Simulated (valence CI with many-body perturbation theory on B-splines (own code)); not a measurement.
**Rg62+: what the settings do**

Computed by valence CI with perturbative core correlation (CI+MBPT): three valence electrons over a frozen Dirac-Fock core [Kr] 4d10, radial functions for each j: 5 s, 5 p, 5 d, 5 f, 2 g, with the one-electron correlation potential Σ1 (screened to all orders), the two-electron term Σ2, the three-electron term Σ3, Breit, model QED; selected single and double excitations, second order for the rest (own B-spline code, finite nucleus).

No measured spectrum was set against this ion. As an estimate, large intervals hold to a few tenths of a per cent, small ones and those within an open d or f shell to about a per cent. Only levels of the ground parity were solved; by the run's estimate the other parity begins above the list, which can be wrong where configurations are misplaced. The start configuration was taken from a lighter ion of the sequence.

The reference run has the lowest level (4f5/2^3) J=9/2 and an ionisation energy of 4035.36 eV. Its largest variational space holds 2295 state functions.

Levels are named by their leading jj configuration (3d3/2^4 stands for four electrons in 3d with j = 3/2), which in mixed levels can hold well under half, so a name can repeat and another be missing. Letters in brackets count levels of one name in rising energy.

Changed runs:
A. size limit of the variational space 10000 → 1500
B. Davidson tolerance 2e-05 → 0.001; hole-hole ladder in Σ2 on → off
C. mean field of the open f shell in the denominators off → on
D. box radius (bohr) 2.3703 → 0.36 (bad on purpose)

Excitation energies of the reference run in cm⁻¹, and shifts in cm⁻¹:

```tsv
Level	Reference	A	B	C
(4f5/2^3) J=3/2	81710	0	+3311	-30
(4f5/2^3) J=5/2	135374	-0.2	+5534	-36
(4f5/2^2 4f7/2) J=11/2 [a]	324599	0	-975	+32
(4f5/2^2 4f7/2) J=9/2 [a]	364871	0	+835	+24
(4f5/2^2 4f7/2) J=13/2	396337	0	-1036	+29
(4f5/2^2 4f7/2) J=5/2 [a]	397839	-0.1	+2009	+9.3
(4f5/2^2 4f7/2) J=7/2 [a]	401164	-0.2	+2101	+15
(4f5/2^2 4f7/2) J=3/2 [a]	401436	0	+2326	+13
(4f5/2^2 4f7/2) J=15/2	432471	0	-1771	+20
(4f5/2^2 4f7/2) J=7/2 [b]	440765	-0.1	+3181	-2.8
(4f5/2^2 4f7/2) J=5/2 [b]	461451	-0.2	+3947	-8.3
(4f5/2^2 4f7/2) J=1/2	462170	0	+4131	-5.9
Ionisation energy (eV)	4035.36	0	-0.24	+0.11
```

Run D: It gave no result. The program said: "need at least one array to concatenate".

Timing: 5 timed runs behind this (1 unconverged or failed) lasted 39 to 76 s of wall time each (median 75 s), on one thread of Arm Neoverse N1. The hosts were shared with other jobs.
